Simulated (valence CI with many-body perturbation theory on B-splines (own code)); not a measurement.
Values are calculated unless marked as measured or tabulated.
**Hyperfine factors and g values of Sg⁴⁰⁺**

Level of theory: configuration interaction combined with many-body perturbation theory (CI+MBPT): six valence electrons over a frozen Dirac-Fock core [Kr] 4d10 4f14, radial functions for each j: 9 s, 9 p, 8 d, 6 f, 3 g, 1 h, with the one-electron correlation potential Σ1 (screened to all orders), the two-electron term Σ2, the three-electron term Σ3, Breit, model QED; selected single and double excitations, second order for the rest, scaled by the run's own slope (own B-spline code, finite nucleus).

No measured spectrum was set against this ion. As an estimate, large intervals hold to a few tenths of a per cent, small ones and those within an open d or f shell to about a per cent. The list stops below the first excitations out of the core. The start configuration was taken from a lighter ion of the sequence.

A/g_I is the dipole constant over the nuclear g factor μ/I (μ in nuclear magnetons, uniformly magnetised nucleus), B/Q the quadrupole constant per barn. Both hold the static response of the core; the bare values leave it out. Large factors of s and p1/2 electrons are usually good to 5 to 10 %; those of open d and f shells near neutrality can be off by tens of per cent, and small factors of p3/2, d and f electrons come from cancelling terms and can be off by a factor of two or in sign, in half-filled shells by more. B is blank for J = 1/2, where it vanishes, and for nearly pure S terms. Energies count from the lowest level. Levels with J = 0 are left out.

Levels are named by their leading jj configuration (3d3/2^4 stands for four electrons in 3d with j = 3/2), which in mixed levels can hold well under half, so a name can repeat and another be missing.

```
                         Level  E (eV)      g  A/g_I (MHz)  A/g_I bare  B/Q (MHz/b)  B/Q bare
    (5s^2 5p1/2^2 5p3/2^2) J=2    0.00  1.336        59100       54500        10400     10000
(5s^2 5p1/2^2 5p3/2 5d3/2) J=2  147.98  1.048        45900       42700        -2490     -2500
(5s^2 5p1/2^2 5p3/2 5d3/2) J=1  150.89  1.109        41400       38200       -65900    -62400
(5s^2 5p1/2^2 5p3/2 5d3/2) J=3  151.18  1.091        44500       41400       157000    149000
      (5s^2 5p1/2 5p3/2^3) J=1  179.33  1.498      -291000     -284000       -72800    -69700
(5s^2 5p1/2^2 5p3/2 5d5/2) J=4  180.23  1.254        27600       25500       157000    148000
      (5s^2 5p1/2 5p3/2^3) J=2  182.62  1.157       410000      394000      -156000   -149000
(5s^2 5p1/2^2 5p3/2 5d5/2) J=2  183.65  1.237        19400       18200       -94800    -91100
(5s^2 5p1/2^2 5p3/2 5d5/2) J=3  191.67  1.211        24300       22700        -6210     -7020
(5s^2 5p1/2^2 5p3/2 5d5/2) J=1  194.59  1.058       -30200      -27600        19400     18000
      (5s 5p1/2^2 5p3/2^3) J=2  280.36  1.490       949000      913000      -144000   -137000
      (5s 5p1/2^2 5p3/2^3) J=1  290.14  1.175      -806000     -781000       -56100    -53500
    (5s^2 5p1/2^2 5d3/2^2) J=2  298.41  0.771        31200       29700          689       540
```

Cost: the run behind this took 7.7 min (wall time) on one thread of Intel Xeon at 2.3 GHz. The host was shared with other jobs.
